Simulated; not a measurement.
Species: Nd. Configuration: [Xe] 4f4 6s1.75 5d0.25 (fractional occupations, a model configuration).

Method: Dirac Kohn-Sham, PBE, spin-unpolarised, spherical densities, point nucleus; open shells fill j = l - 1/2 first; computed with a radial shooting solver on a logarithmic mesh with Libxc functionals.

Energy parts (hartree):
| part | energy |
|---|---|
| total | -9629.8948 |
| kinetic | 10386.2756 |
| electron-nucleus | -23531.4564 |
| Hartree | 3738.4178 |
| exchange-correlation | -223.1318 |

Orbitals (lengths in bohr, moments of r in powers of bohr):
orbital  occ.  eigenvalue (hartree)      <r^2>
1s1/2       2             -1593.550  0.0007598
2s1/2       2             -257.6084    0.01197
2p1/2       2             -243.6958   0.008750
2p3/2       4             -224.5831    0.01000
3s1/2       2             -55.87038    0.08094
3p1/2       2             -49.93292    0.07597
3p3/2       4             -46.11750    0.08332
3d3/2       4             -35.78535    0.06759
3d5/2       6             -34.96067    0.06967
4s1/2       2             -11.09537     0.4164
4p1/2       2              -8.85524     0.4428
4p3/2       4              -8.02830     0.4835
4d3/2       4              -4.34903     0.5713
4d5/2       6              -4.20296     0.5878
4f5/2       4              -0.05529      1.866
4f7/2       0              -0.04063      2.006
5s1/2       2              -1.46920      2.450
5p1/2       2              -0.87458      3.170
5p3/2       4              -0.76417      3.538
5d3/2    0.25              -0.06619      14.08
5d5/2       0              -0.06036      15.16
6s1/2    1.75              -0.12385      22.90

The highest occupied level is 4f5/2 at -1.504 eV. The configuration is held as typed, so some empty levels lie below it. Summed over all electrons, <r^2> = 87.33 bohr^2, which gives a Langevin (diamagnetic) susceptibility term of -69.2 x 10^-6 cm^3/mol.

Time and hardware: the calculation behind this needed 0.23 s of wall time on one thread (processor not recorded).
